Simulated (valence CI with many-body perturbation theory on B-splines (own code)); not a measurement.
## Pa²⁸⁺: key properties

Level of theory: valence CI with perturbative core correlation (CI+MBPT): three valence electrons over a frozen Dirac-Fock core [Kr] 4d10 4f14, a basis of 11 s, 11 p, 9 d, 7 f, 5 g, 2 h, 1 i functions for each j, with the one-electron correlation potential Σ1, the two-electron term Σ2, the three-electron term Σ3, Breit, model QED; selected CI, second order for the rest (own B-spline code, finite nucleus).

No measured spectrum was set against this ion. As an estimate, large intervals hold to a few tenths of a per cent, small ones and those within an open d or f shell to about a per cent. The list stops below the first excitations out of the core.

Levels are named by their leading jj configuration (3d3/2^4 stands for four electrons in 3d with j = 3/2), which in mixed levels can hold well under half, so a name can repeat and another be missing.

Rates and lifetimes use the calculated energies. Strong lines usually hold to 10 to 20 %, long lifetimes can be off by a factor of two.

Question: What is the ground level?

Answer: (5s^2 5p1/2) J=1/2, composition 100 % 5s2.5p 2P°, g = 0.662.

Question: Name the longest-lived excited levels whose lifetime is computed, and their main decay.

Answer: (5s^2 5p3/2) J=3/2 at 529780 cm⁻¹ lives 672 ns, mostly by M1 to (5s^2 5p1/2) J=1/2.

Question: Where does the other parity begin?

Answer: At (5s 5p1/2^2) J=1/2, 521770 cm⁻¹.

Question: Among levels below 1220600 cm⁻¹, which E1 lines absorb most strongly from the ground level?

Answer: to (5s 5p1/2 5p3/2) J=3/2 at 9.236 nm, f = 0.686; to (5s 5p1/2 5p3/2) J=1/2 at 9.172 nm, f = 0.583; to (5s 5p1/2^2) J=1/2 at 19.17 nm, f = 0.123.

Question: What is the ionisation energy?

Answer: 902.78 eV; NIST lists 920 ± 50 eV (theoretical).

Time and hardware: the run behind this needed 82 s of wall time on one thread of Arm Neoverse V1. The host was shared, so the time is rough.
